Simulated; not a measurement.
Values are calculated unless marked as measured or tabulated.
Cf36+, 62 electrons, occupied as [Kr] 4d10 4f14 5s2 (the NIST ground configuration).

Level of theory: scalar-relativistic Kohn-Sham, PBE, spin-polarised, spherical densities, finite nucleus; Fermi nuclear charge, rms radius 5.84 fm (estimated from 0.836 A^(1/3) + 0.57 fm) (a radial shooting solver on a logarithmic mesh with Libxc functionals).

Energy parts (eV):
total: -878544.94
kinetic: 1065198.41
electron-nucleus: -2176935.65
Hartree: 246340.00
exchange-correlation: -13147.71

Orbitals (lengths in bohr, moments of r in powers of bohr; r(max) is where P^2 peaks):
orbital  occ.  eigenvalue (eV)      <r>      <r^2>    r(max)
1s          2        -136681.9  0.01240  0.0002179  0.007212
2s          2        -27147.50  0.05197   0.003225   0.04369
2p          6        -22248.73  0.04933   0.002988   0.03805
3s          2        -7837.290   0.1341    0.02062    0.1241
3p          6        -6495.021   0.1397    0.02267    0.1284
3d         10        -5444.537   0.1274    0.01896    0.1052
4s          2        -2872.756   0.2862    0.09233    0.2743
4p          6        -2429.232   0.3094     0.1085    0.2955
4d         10        -2024.947   0.3172     0.1153    0.2967
4f         14        -1615.998   0.3031     0.1058    0.2523
5s          2        -1409.558   0.5415     0.3266    0.5374

The highest occupied level is 5s at -1409.6 eV. The density falls to 0.001 e/bohr^3 at r = 1.17 bohr. Summed over all electrons, <r^2> = 4.515 bohr^2, which gives a Langevin (diamagnetic) susceptibility term of -3.58 x 10^-6 cm^3/mol. For comparison, the ionisation energy in NIST's Atomic Spectra Database is 1420 eV (theoretical). In exact Kohn-Sham theory the highest level is minus the ionisation energy, but local and semilocal functionals leave it too shallow, through self-interaction and a potential that decays too fast; potentials with the right tail come closer.

Beside tabulated values, note that scalar-relativistic runs lack spin-orbit coupling.

Timing: the calculation behind this took 0.23 s of wall time on one thread (processor not recorded).
